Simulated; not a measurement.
Species: Th+. Configuration: [Rn] 6d(up 1, down 1) 7s(up 0.5, down 0.5) (fractional occupations, a model configuration). All-electron calculation, scalar-relativistic Kohn-Sham, PBE, spin-polarised, spherical densities, finite nucleus; Fermi nuclear charge, rms radius 5.7848 fm. Program: a radial shooting solver on a logarithmic mesh with Libxc functionals.

Radial electron density D(r) = 4 pi r^2 rho(r):

r (bohr)   D(r) (e/bohr)
0.0007707          13.80
0.001053           21.05
0.00145            31.76
0.001981           46.18
0.002728           65.27
0.003756           87.61
0.005132           109.2
0.007067           125.2
0.009655           128.7
0.0133             120.4
0.01816            113.7
0.02502            128.6
0.03445            162.8
0.04706            174.3
0.06481            147.2
0.08854            144.3
0.1219             168.3
0.1679             128.4
0.2294             102.4
0.3159             118.9
0.4316             73.56
0.5944             39.67
0.8185             30.60
1.118              15.41
1.54               8.822
2.104              5.046
2.897              1.978
3.958             0.7427
5.451             0.1804
7.506            0.01680
10.25          0.0004236

D(r) has 4 maxima, at r = 0.00898, 0.0438, 0.122, 0.304 bohr, and minima at 0.0179, 0.0773, 0.217 bohr, inside which lie 1.85, 10.88, 30.17 electrons.

Timing: the calculation behind this took 0.31 s of wall time on one thread (processor not recorded).
